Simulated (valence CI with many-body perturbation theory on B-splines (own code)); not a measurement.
# E1 line list for Md⁹⁴⁺

Computed by configuration interaction combined with many-body perturbation theory (CI+MBPT): five valence electrons over a frozen Dirac-Fock core [He], a basis of 11 s, 11 p, 10 d, 8 f, 5 g, 2 h functions for each j, with the one-electron correlation potential Σ1, the two-electron term Σ2, the three-electron term Σ3, Breit, model QED; selected CI, second order for the rest, scaled by the run's own slope (own B-spline code, finite nucleus).

The last digits are not significant, and no measured levels were compared; by estimate large intervals hold to a few tenths of a per cent, small ones and those within an open d or f shell to about a per cent. Among the levels kept, up to 7700 cm⁻¹ of a level comes from second order outside the variational space, and about a tenth of that is noise between levels of different J, which matters for small intervals.

Lines 151 to 200 of 600 in falling wavelength, among levels below 29753 eV, chosen from the strongest by gf and those to the six lowest levels. Wavelengths and rates use the calculated energies. Electric multipoles are in the length gauge, E1 and E2 with the static RPA response of the core. Weak lines are less certain than strong ones. Lines between different terms over intervals too small for the method are left out, as are lines whose strength nearly cancels.

Levels are named by their leading jj configuration (3d3/2^4 stands for four electrons in 3d with j = 3/2), which in mixed levels can hold well under half, so a name can repeat and another be missing. Letters in brackets count levels of one name in rising energy.

| λ vac (Å) | Upper | Lower | A (s⁻¹) | S (a.u.) with core polarisation | S without |
| --- | --- | --- | --- | --- | --- |
| 6.157 | (2s^2 2p1/2 2p3/2 3d3/2) J=5/2 [a] | (2s^2 2p1/2 2p3/2 3p1/2) J=5/2 | 6.41e+12 | 4.43e-03 | 4.43e-03 |
| 6.155 | (2s^2 2p1/2^2 3d3/2) J=3/2 | (2s^2 2p1/2^2 3p1/2) J=1/2 | 2.81e+13 | 1.29e-02 | 1.29e-02 |
| 6.153 | (2s 2p1/2^2 2p3/2 3p3/2) J=3/2 [a] | (2s 2p1/2^2 2p3/2 3s) J=3/2 [a] | 2.93e+13 | 1.35e-02 | 1.35e-02 |
| 6.147 | (2s 2p1/2^2 2p3/2 3d3/2) J=3/2 [a] | (2s 2p1/2^2 2p3/2 3p1/2) J=3/2 [a] | 2.26e+13 | 1.03e-02 | 1.03e-02 |
| 6.147 | (2s 2p1/2^2 2p3/2 3d3/2) J=5/2 [b] | (2s 2p1/2^2 2p3/2 3p1/2) J=3/2 [b] | 2.84e+13 | 1.95e-02 | 1.95e-02 |
| 6.137 | (2s 2p1/2^2 2p3/2 3d3/2) J=7/2 | (2s 2p1/2^2 2p3/2 3p1/2) J=5/2 | 2.82e+13 | 2.57e-02 | 2.57e-02 |
| 6.136 | (2s^2 2p1/2^2 4p3/2) J=3/2 | (2s^2 2p1/2 2p3/2 3s) J=3/2 [b] | 1.34e+12 | 6.13e-04 | 6.14e-04 |
| 6.135 | (2s 2p1/2^2 2p3/2 3d3/2) J=3/2 [a] | (2s 2p1/2^2 2p3/2 3p1/2) J=5/2 | 5.89e+12 | 2.69e-03 | 2.69e-03 |
| 6.132 | (2s^2 2p1/2 2p3/2 3d3/2) J=5/2 [a] | (2s^2 2p1/2 2p3/2 3p1/2) J=3/2 [a] | 2.17e+13 | 1.48e-02 | 1.48e-02 |
| 6.129 | (2s^2 2p1/2 2p3/2 3p3/2) J=1/2 [a] | (2s^2 2p1/2 2p3/2 3s) J=3/2 [b] | 9.57e+12 | 2.17e-03 | 2.17e-03 |
| 6.124 | (2s^2 2p1/2 2p3/2 3d3/2) J=3/2 [a] | (2s^2 2p1/2 2p3/2 3p1/2) J=3/2 [a] | 1.04e+13 | 4.73e-03 | 4.73e-03 |
| 6.116 | (2s^2 2p1/2 2p3/2 3p3/2) J=3/2 [a] | (2s^2 2p1/2 2p3/2 3s) J=3/2 [b] | 2.13e+13 | 9.63e-03 | 9.63e-03 |
| 6.112 | (2s 2p1/2^2 2p3/2 3d3/2) J=1/2 [a] | (2s 2p1/2^2 2p3/2 3p1/2) J=3/2 [a] | 2.91e+13 | 6.57e-03 | 6.57e-03 |
| 6.111 | (2s^2 2p1/2 2p3/2 3d3/2) J=7/2 | (2s^2 2p1/2 2p3/2 3p1/2) J=5/2 | 2.85e+13 | 2.57e-02 | 2.57e-02 |
| 6.111 | (2s^2 2p1/2 2p3/2 3d3/2) J=3/2 [a] | (2s^2 2p1/2 2p3/2 3p1/2) J=1/2 | 1.58e+13 | 7.12e-03 | 7.12e-03 |
| 6.110 | (2s 2p1/2^2 2p3/2 3p3/2) J=5/2 [b] | (2s 2p1/2^2 2p3/2 3s) J=3/2 [b] | 3.55e+13 | 2.40e-02 | 2.40e-02 |
| 6.105 | (2s^2 2p1/2 2p3/2 3p3/2) J=5/2 [a] | (2s^2 2p1/2 2p3/2 3s) J=5/2 | 1.59e+12 | 1.07e-03 | 1.07e-03 |
| 6.101 | (2s 2p1/2^2 2p3/2 3d3/2) J=1/2 [b] | (2s 2p1/2^2 2p3/2 3p1/2) J=3/2 [b] | 3.25e+12 | 7.29e-04 | 7.29e-04 |
| 6.098 | (2s 2p1/2^2 2p3/2 3d3/2) J=1/2 [b] | (2s 2p1/2^2 2p3/2 3p1/2) J=1/2 | 2.54e+13 | 5.69e-03 | 5.69e-03 |
| 6.092 | (2s^2 2p1/2 2p3/2 3p3/2) J=1/2 [a] | (2s^2 2p1/2 2p3/2 3s) J=1/2 | 2.55e+13 | 5.68e-03 | 5.68e-03 |
| 6.084 | (2s^2 2p1/2 2p3/2 3d3/2) J=1/2 [a] | (2s^2 2p1/2 2p3/2 3p1/2) J=3/2 [a] | 2.44e+12 | 5.41e-04 | 5.41e-04 |
| 6.079 | (2s^2 2p1/2 2p3/2 3p3/2) J=3/2 [a] | (2s^2 2p1/2 2p3/2 3s) J=1/2 | 9.37e+12 | 4.16e-03 | 4.16e-03 |
| 6.078 | (2s^2 2p1/2 2p3/2 3p3/2) J=3/2 [a] | (2s^2 2p1/2 2p3/2 3s) J=5/2 | 4.60e+12 | 2.04e-03 | 2.04e-03 |
| 6.075 | (2s 2p1/2^2 2p3/2 3p3/2) J=5/2 [a] | (2s 2p1/2^2 2p3/2 3s) J=3/2 [a] | 1.59e+13 | 1.06e-02 | 1.06e-02 |
| 6.075 | (2s 2p1/2^2 2p3/2 3p3/2) J=7/2 | (2s 2p1/2^2 2p3/2 3s) J=5/2 | 3.62e+13 | 3.20e-02 | 3.20e-02 |
| 6.073 | (2s^2 2p1/2 2p3/2 3p3/2) J=7/2 | (2s^2 2p1/2 2p3/2 3s) J=5/2 | 4.11e+13 | 3.64e-02 | 3.64e-02 |
| 6.071 | (2s^2 2p1/2 2p3/2 3d3/2) J=1/2 [a] | (2s^2 2p1/2 2p3/2 3p1/2) J=1/2 | 2.58e+13 | 5.71e-03 | 5.71e-03 |
| 6.064 | (2s^2 2p1/2 2p3/2 3d3/2) J=5/2 [b] | (2s^2 2p1/2 2p3/2 3p1/2) J=5/2 | 8.56e+12 | 5.65e-03 | 5.65e-03 |
| 6.060 | (2s^2 2p1/2 2p3/2 3p3/2) J=5/2 [a] | (2s^2 2p1/2 2p3/2 3s) J=3/2 [a] | 4.03e+13 | 2.65e-02 | 2.65e-02 |
| 6.046 | (2s^2 2p1/2 2p3/2 3p3/2) J=1/2 [a] | (2s^2 2p1/2 2p3/2 3s) J=3/2 [a] | 5.85e+12 | 1.28e-03 | 1.28e-03 |
| 6.040 | (2s^2 2p1/2 2p3/2 3d3/2) J=5/2 [b] | (2s^2 2p1/2 2p3/2 3p1/2) J=3/2 [a] | 1.98e+12 | 1.29e-03 | 1.29e-03 |
| 6.037 | (2s 2p1/2^2 2p3/2 3p3/2) J=1/2 [a] | (2s 2p1/2^2 2p3/2 3s) J=3/2 [a] | 3.37e+13 | 7.32e-03 | 7.32e-03 |
| 6.035 | (2s^2 2p1/2 2p3/2 3d3/2) J=3/2 [b] | (2s^2 2p1/2 2p3/2 3p1/2) J=5/2 | 6.16e+12 | 2.67e-03 | 2.67e-03 |
| 6.034 | (2s^2 2p1/2 2p3/2 3p3/2) J=3/2 [a] | (2s^2 2p1/2 2p3/2 3s) J=3/2 [a] | 3.89e+12 | 1.69e-03 | 1.69e-03 |
| 6.031 | (2s^2 2p1/2 2p3/2 3d5/2) J=3/2 [a] | (2s 2p1/2^2 2p3/2 3s) J=3/2 [a] | 1.27e+12 | 5.51e-04 | 5.51e-04 |
| 6.024 | (2s 2p1/2^2 2p3/2 3p3/2) J=3/2 [b] | (2s 2p1/2^2 2p3/2 3s) J=3/2 [b] | 1.86e+13 | 8.04e-03 | 8.04e-03 |
| 6.012 | (2s^2 2p1/2^2 3p3/2) J=3/2 | (2s^2 2p1/2^2 3s) J=1/2 | 4.27e+13 | 1.83e-02 | 1.83e-02 |
| 6.011 | (2s^2 2p1/2 2p3/2 3d3/2) J=3/2 [b] | (2s^2 2p1/2 2p3/2 3p1/2) J=3/2 [a] | 5.51e+12 | 2.36e-03 | 2.36e-03 |
| 6.009 | (2s 2p1/2^2 2p3/2 3p3/2) J=3/2 [a] | (2s 2p1/2^2 2p3/2 3s) J=5/2 | 8.12e+12 | 3.48e-03 | 3.48e-03 |
| 5.999 | (2s 2p1/2^2 2p3/2 3p3/2) J=1/2 [b] | (2s 2p1/2^2 2p3/2 3s) J=3/2 [b] | 2.23e+12 | 4.76e-04 | 4.76e-04 |
| 5.991 | (2s^2 2p1/2 2p3/2 3p3/2) J=3/2 [b] | (2s^2 2p1/2 2p3/2 3s) J=3/2 [b] | 9.77e+12 | 4.15e-03 | 4.15e-03 |
| 5.973 | (2s^2 2p1/2 2p3/2 3p3/2) J=5/2 [b] | (2s^2 2p1/2 2p3/2 3s) J=3/2 [b] | 2.13e+13 | 1.35e-02 | 1.35e-02 |
| 5.970 | (2s 2p1/2^2 2p3/2 3p3/2) J=3/2 [b] | (2s 2p1/2^2 2p3/2 3s) J=1/2 | 2.37e+13 | 9.94e-03 | 9.94e-03 |
| 5.969 | (2s^2 2p1/2 2p3/2 3d5/2) J=5/2 [b] | (2s 2p1/2^2 2p3/2 3s) J=3/2 [a] | 8.86e+11 | 5.58e-04 | 5.58e-04 |
| 5.962 | (2s^2 2p1/2 2p3/2 3d3/2) J=1/2 [b] | (2s^2 2p1/2 2p3/2 3p1/2) J=3/2 [a] | 9.41e+12 | 1.97e-03 | 1.97e-03 |
| 5.955 | (2s^2 2p1/2 2p3/2 3p3/2) J=3/2 [b] | (2s^2 2p1/2 2p3/2 3s) J=1/2 | 1.47e+13 | 6.12e-03 | 6.12e-03 |
| 5.954 | (2s^2 2p1/2 2p3/2 3p3/2) J=3/2 [b] | (2s^2 2p1/2 2p3/2 3s) J=5/2 | 3.63e+12 | 1.51e-03 | 1.51e-03 |
| 5.945 | (2s^2 2p1/2 2p3/2 3d5/2) J=7/2 [a] | (2s 2p1/2^2 2p3/2 3s) J=5/2 | 5.09e+12 | 4.23e-03 | 4.23e-03 |
| 5.945 | (2s 2p1/2^2 2p3/2 3p3/2) J=1/2 [b] | (2s 2p1/2^2 2p3/2 3s) J=1/2 | 3.38e+13 | 7.00e-03 | 7.01e-03 |
| 5.937 | (2s^2 2p1/2 2p3/2 3p3/2) J=5/2 [b] | (2s^2 2p1/2 2p3/2 3s) J=5/2 | 2.19e+13 | 1.36e-02 | 1.36e-02 |

Cost: a run of the calculation behind this took 2 min on one thread of Arm Neoverse V1. The host was shared, so the time is rough.
